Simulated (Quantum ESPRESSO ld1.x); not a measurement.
All-electron atom: Pa LXXI in [Ar] 3d3. Calculated with ld1.x of Quantum ESPRESSO 7.5: scalar-relativistic Kohn-Sham, LDA (Slater exchange, VWN5 correlation), spin-polarised, spherical densities, point nucleus; open shells are filled with parallel spins first.

Normalised radial functions P(r) = r R(r), r in bohr:

| r | 3d up | 4s down | 4p up |
|---|---|---|---|
| 0.0007842 | 0.0001 | 0.3028 | 0.0093 |
| 0.001115 | 0.0001 | 0.3791 | 0.0163 |
| 0.001585 | 0.0004 | 0.4666 | 0.0287 |
| 0.002254 | 0.0009 | 0.5600 | 0.0502 |
| 0.003206 | 0.0024 | 0.6465 | 0.0872 |
| 0.004558 | 0.0061 | 0.7023 | 0.1496 |
| 0.006481 | 0.0152 | 0.6878 | 0.2514 |
| 0.009216 | 0.0377 | 0.5488 | 0.4082 |
| 0.0131 | 0.0910 | 0.2327 | 0.6269 |
| 0.01863 | 0.2113 | -0.2643 | 0.8802 |
| 0.02628 | 0.4546 | -0.7992 | 1.0602 |
| 0.03737 | 0.9150 | -1.0609 | 0.9621 |
| 0.05314 | 1.6307 | -0.5925 | 0.3317 |
| 0.07556 | 2.4491 | 0.6219 | -0.7631 |
| 0.1074 | 2.8936 | 1.4942 | -1.4659 |
| 0.1528 | 2.4432 | 0.4919 | -0.5501 |
| 0.2172 | 1.2867 | -1.7114 | 1.5315 |
| 0.3089 | 0.3468 | -2.1870 | 2.1934 |
| 0.4392 | 0.0360 | -0.8606 | 0.9805 |
| 0.6245 | 0.0010 | -0.0986 | 0.1332 |
| 0.8879 | 0.0000 | -0.0023 | 0.0038 |

3d up: eigenvalue -8413.8 eV, 0 radial nodes, <r> = 0.130 bohr, 90 % of the charge inside 0.198 bohr. 4s down (empty): eigenvalue -5245.0 eV, 3 radial nodes at r = 0.0157, 0.0641, 0.165 bohr, <r> = 0.274 bohr, 90 % of the charge inside 0.387 bohr. 4p up (empty): eigenvalue -4860.6 eV, 2 radial nodes at r = 0.0597, 0.168 bohr, <r> = 0.282 bohr, 90 % of the charge inside 0.401 bohr.

The run behind this needed 0.73 s (wall time) on one thread (processor not recorded).
